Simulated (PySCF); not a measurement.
**Si2GeH8SO**

The system: Si2GeH8SO, a small molecule; neutral, singlet. The structure, one conformer, was relaxed in the gas phase by PBE0-D3(BJ)/def2-SVP. No frequency run checks that it is a minimum.

SMILES: [OH][GeH]([SiH3])[S][SiH3]

| atom | x (Å) | y (Å) | z (Å) |
| --- | --- | --- | --- |
| Ge1 | -0.664 | 1.179 | 0.222 |
| Si2 | -1.817 | -0.907 | 0.307 |
| O3 | -0.555 | 1.560 | -1.517 |
| S4 | 1.390 | 1.090 | 1.123 |
| Si5 | 2.159 | -0.612 | 0.066 |
| H6 | -1.317 | 2.344 | 0.996 |
| H7 | -1.464 | -1.599 | 1.582 |
| H8 | -3.289 | -0.653 | 0.268 |
| H9 | -1.423 | -1.743 | -0.863 |
| H10 | -0.062 | 2.371 | -1.686 |
| H11 | 2.317 | -0.339 | -1.392 |
| H12 | 3.486 | -0.921 | 0.670 |
| H13 | 1.250 | -1.789 | 0.231 |

Shieldings: GIAO PBE0/pcSseg-1. Shifts are against computed references at the same level: H TMS (σ 31.27 ppm), Si TMS (σ 352.0 ppm). Core levels by delta-SCF with SCAN, pcX-2 on the ionised atom and pcseg-1 elsewhere, spin-free X2C (2p3/2 is the spin-free 2p value less a third of a first-order spin-orbit splitting); from the vacuum level, for chosen atoms.

**Question.** Give the NMR and core-level values of the distinct atoms.

**Answer.** 
```tsv
atoms	bonded to	σ (ppm)	δ (ppm)	core level (eV)
Ge1	1 O + 1 S + 1 Si + 1 H	1284.3	-	-
Si2	1 Ge + 3 H	446.9	-94.9	2p3/2 106.84
O3	1 Ge + 1 H	291.4	-	1s 537.86
S4	1 Ge + 1 Si	725.6	-	2p3/2 168.46
Si5	1 S + 3 H	403.9	-51.9	2p3/2 107.14
H6	1 Ge	25.19	6.07	-
H7 H8 H9	1 Si	27.38	3.89	-
H10	1 O	30.83	0.44	-
H11 H12 H13	1 Si	26.54	4.73	-
```

Values are those of this one static structure, with the three H of a rotating XH3 group averaged; atoms that internal rotation interchanges would show their mean in an NMR spectrum.

**Question.** Which of Si2, Si5 holds its core electrons tightest, and by how much against the loosest?

**Answer.** Si5 (bonded to 1 S + 3 H), by 0.30 eV over Si2 (bonded to 1 Ge + 3 H).

**Question.** By CAM-B3LYP/def2-SVPD (TDDFT singlets, Tamm-Dancoff triplets, ionisation by delta-SCF), where does absorption start, and what does vertical ionisation take?

**Answer.** The lowest singlet lies at 5.81 eV (f 0.032), the strongest of the first 6 at 6.93 eV (f 0.139), the lowest triplet at 5.35 eV; vertical ionisation takes 9.33 eV.

Shieldings and excitations lack spin-orbit coupling, which matters at and next to atoms heavier than Zn.

Time and hardware: 3 timed runs behind this (inputs of 13 atoms) took 22 s to 2.2 min of wall time each, on one thread of Arm Neoverse V2. For example: PBE0/pcSseg-1 NMR shielding, 22 s; TDDFT CAM-B3LYP/def2-SVPD, 2.2 min. Each time covers all that its run computed. The hosts were shared with other jobs.
